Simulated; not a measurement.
Es24+, configuration [Xe] 4f14 5d7 (the NIST ground configuration). All-electron calculation, scalar-relativistic Kohn-Sham, PBE, spin-polarised, spherical densities, finite nucleus; open shells are filled with parallel spins first (spin-orbit coupling, left out, can overturn this in heavy ions); Fermi nuclear charge, rms radius 5.85 fm (estimated from 0.836 A^(1/3) + 0.57 fm). Program: a radial shooting solver on a logarithmic mesh with Libxc functionals.

Unscreened Slater integrals over Kohn-Sham orbitals (cm^-1). They are taken over the spin-up orbitals.

| integral | value |
|---|---|
| F0(5d,5d) | 288690 |
| F2(5d,5d) | 153740 |
| F4(5d,5d) | 106350 |
| F0(5d,5p) | 301280 |
| F2(5d,5p) | 159740 |
| G1(5d,5p) | 200970 |
| G3(5d,5p) | 128200 |
| F0(5d,5s) | 313570 |
| G2(5d,5s) | 143970 |
| F0(5p,5p) | 316440 |
| F2(5p,5p) | 170870 |
| F0(5p,5s) | 331570 |
| G1(5p,5s) | 218190 |
| F0(5s,5s) | 350420 |

Derived for the open shells (J is the average intra-shell exchange parameter used in DFT+U). 5d: Racah B = F2/49 - 5 F4/441 = 1932 cm^-1, C = 35 F4/441 = 8440 cm^-1, C/B = 4.37, F4/F2 = 0.692, J = (F2 + F4)/14 = 18580 cm^-1.

The run behind this took 0.29 s of wall time on one thread (processor not recorded).
